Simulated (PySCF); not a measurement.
Job file and geometry (Å, from GFN2-xTB) of an NMR shielding run on SMILES Br[Si@H]1C=CC[SiH2]1, C3H7BrSi2, PySCF, GIAO PBE0/pcSseg-1 NMR shielding, non-relativistic, gas phase; density fitting, a coarse starting grid and PySCF grid level 2 are the driver's defaults:

```
$ OMP_NUM_THREADS=1 python probes_run.py task.json out

{"job": {"kind": "nmr", "xc": "PBE0", "basis": "pcSseg-1"}, "charge": 0, "multiplicity": 1}
Br     2.939163    -1.543491    -0.894527
Si     1.366585    -0.747279     0.506051
C      1.067236     1.062816     0.096247
C     -0.173219     1.418885    -0.220903
C     -1.337442     0.477206    -0.264583
Si    -0.811844    -1.341295     0.042254
H      2.020658    -0.913690     1.802898
H      1.853600     1.804051     0.105089
H     -0.405813     2.449518    -0.469238
H     -1.841637     0.596554    -1.226921
H     -2.066575     0.799451     0.484084
H     -1.064581    -2.152154    -1.150459
H     -1.550520    -1.910085     1.172281
```

Question: Write the output of this run.

Answer: 
```
coarse grid: 53000 points
cycle   1  E = -3270.6635653663  dE = -6.402e-01  |g| = 7.595e-01  |ddm| = 3.487e+00
cycle   2  E = -3270.6566553816  dE =  6.910e-03  |g| = 5.068e-01  |ddm| = 7.828e-01
cycle   3  E = -3270.7016635649  dE = -4.501e-02  |g| = 1.651e-01  |ddm| = 5.977e-01
cycle   4  E = -3270.7091348289  dE = -7.471e-03  |g| = 2.743e-02  |ddm| = 1.895e-01
cycle   5  E = -3270.7092501151  dE = -1.153e-04  |g| = 1.193e-02  |ddm| = 3.672e-02
cycle   6  E = -3270.7092901944  dE = -4.008e-05  |g| = 2.671e-03  |ddm| = 1.424e-02
cycle   7  E = -3270.7092917090  dE = -1.515e-06  |g| = 9.343e-04  |ddm| = 3.117e-03
final grid: 108160 points
cycle   8  E = -3270.7092879391  dE =  1.221e-07  |g| = 1.190e-03  |ddm| = 2.604e-03
cycle   9  E = -3270.7092875761  dE =  3.630e-07  |g| = 1.679e-03  |ddm| = 3.109e-03
cycle  10  E = -3270.7092883180  dE = -7.418e-07  |g| = 2.070e-04  |ddm| = 1.762e-03
cycle  11  E = -3270.7092883304  dE = -1.242e-08  |g| = 2.075e-05  |ddm| = 2.334e-04
cycle  12  E = -3270.7092883305  dE = -7.276e-11  |g| = 3.620e-06  |ddm| = 2.807e-05
converged SCF energy = -3270.7092883305

GIAO shielding tensors (ppm)
atom      isotropic    diamagn.    paramagn.     s11        s22        s33       span
  0 Br    2712.282    3124.177    -411.895   2528.762   2761.445   2846.640    317.878
  1 Si     347.361     877.851    -530.490    290.891    370.366    380.826     89.935
  2 C       46.038     260.944    -214.906    -61.102     45.829    153.387    214.490
  3 C       26.488     254.506    -228.018    -92.988     22.783    149.669    242.657
  4 C      166.679     253.722     -87.044    150.720    156.538    192.777     42.057
  5 Si     426.505     880.202    -453.697    401.651    413.570    464.292     62.641
  6 H       25.701      27.504      -1.803     20.927     24.490     31.685     10.759
  7 H       25.071      30.501      -5.430     23.176     24.635     27.401      4.226
  8 H       24.486      30.581      -6.095     21.832     24.726     26.900      5.068
  9 H       29.442      30.353      -0.910     24.547     27.451     36.329     11.782
 10 H       29.658      30.260      -0.601     24.534     27.510     36.931     12.397
 11 H       27.894      28.701      -0.807     24.439     25.716     33.526      9.087
 12 H       27.917      28.679      -0.762     24.173     25.422     34.156      9.983
```

Relativistic effects, spin–orbit coupling among them, are left out; they matter for Br and for the light atoms bonded to it.

Size and cost of the density-fitted run: 175 basis functions, 42 s wall time on 1 thread of an Arm Neoverse N1, shared host; peak memory 0.85 GiB.
